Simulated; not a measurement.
Cu(py)(CF3) (C₆H₅CuF₃N), 16 atoms. Hardware: 2 threads of AMD EPYC 7R13 on a shared host and a share (18 GiB) of an NVIDIA H100 80GB HBM3.

Correlated methods freeze 19 core orbitals.

(1) How many basis functions does each of these runs have, and roughly what does it cost? PBE0-D4/def2-TZVP, charge 0 triplet at the geometry of the charge 0 singlet, energy; PBE-D4/def2-SVP, charge 1 doublet, relaxation, 5 steps; PBE-D4/def2-SVP, charge 0 singlet, relaxation, 4 steps; PBE-D4/def2-TZVP, charge 0 triplet at the geometry of the charge 0 singlet, energy, from earlier orbitals; PBE-D4/def2-TZVP, charge 1 doublet, energy, from earlier orbitals; PBE-D4/def2-TZVP, charge 1 doublet at the geometry of the charge 0 singlet, energy, from earlier orbitals; MP2/def2-TZVP, charge 0 singlet, energy, from earlier orbitals; ωB97X-V/def2-TZVP, charge 0 singlet, energy, from earlier orbitals; ωB97X-V/def2-TZVP, charge 1 doublet at the geometry of the charge 0 singlet, energy, from earlier orbitals; r2SCAN-D4/def2-TZVP, charge 0 singlet, energy and forces, from earlier orbitals; RPA@PBE/def2-TZVP, charge 0 singlet, energy, from earlier orbitals; PBE0-D4/def2-TZVP, charge 1 doublet at the geometry of the charge 0 singlet, energy.

Answers

(1) Other jobs shared the machine, so times can vary by a factor of up to 3.

```json
{"run": "MP2/def2-TZVP, charge 0 singlet, energy, from earlier orbitals", "functions": "385", "fitting or Cholesky vectors": "2751", "wall time": "2.5 s", "peak host memory (GiB)": "0.93"}
{"run": "ωB97X-V/def2-TZVP, charge 0 singlet, energy, from earlier orbitals", "functions": "385", "fitting or Cholesky vectors": "2454", "wall time": "4.1 s", "peak host memory (GiB)": "1.1"}
{"run": "RPA@PBE/def2-TZVP, charge 0 singlet, energy, from earlier orbitals", "functions": "385", "fitting or Cholesky vectors": "2751", "wall time": "4.2 s", "peak host memory (GiB)": "1.9"}
{"run": "PBE-D4/def2-TZVP, charge 1 doublet, energy, from earlier orbitals", "functions": "385", "fitting or Cholesky vectors": "2376", "wall time": "4.7 s", "peak host memory (GiB)": "0.99"}
{"run": "r2SCAN-D4/def2-TZVP, charge 0 singlet, energy and forces, from earlier orbitals", "functions": "385", "fitting or Cholesky vectors": "2376", "wall time": "5.5 s", "peak host memory (GiB)": "0.96"}
{"run": "PBE-D4/def2-TZVP, charge 1 doublet at the geometry of the charge 0 singlet, energy, from earlier orbitals", "functions": "385", "fitting or Cholesky vectors": "2376", "wall time": "7.5 s", "peak host memory (GiB)": "1"}
{"run": "PBE-D4/def2-SVP, charge 0 singlet, relaxation, 4 steps", "functions": "196", "fitting or Cholesky vectors": "2238", "wall time": "7.5 s", "peak host memory (GiB)": "0.88"}
{"run": "PBE-D4/def2-TZVP, charge 0 triplet at the geometry of the charge 0 singlet, energy, from earlier orbitals", "functions": "385", "fitting or Cholesky vectors": "2376", "wall time": "7.5 s", "peak host memory (GiB)": "1"}
{"run": "ωB97X-V/def2-TZVP, charge 1 doublet at the geometry of the charge 0 singlet, energy, from earlier orbitals", "functions": "385", "fitting or Cholesky vectors": "2454", "wall time": "10 s", "peak host memory (GiB)": "1.2"}
{"run": "PBE0-D4/def2-TZVP, charge 1 doublet at the geometry of the charge 0 singlet, energy", "functions": "385", "fitting or Cholesky vectors": "2465", "wall time": "15 s", "peak host memory (GiB)": "1"}
{"run": "PBE-D4/def2-SVP, charge 1 doublet, relaxation, 5 steps", "functions": "196", "fitting or Cholesky vectors": "2238", "wall time": "15 s", "peak host memory (GiB)": "0.89"}
{"run": "PBE0-D4/def2-TZVP, charge 0 triplet at the geometry of the charge 0 singlet, energy", "functions": "385", "fitting or Cholesky vectors": "2465", "wall time": "20 s", "peak host memory (GiB)": "1.1"}
```
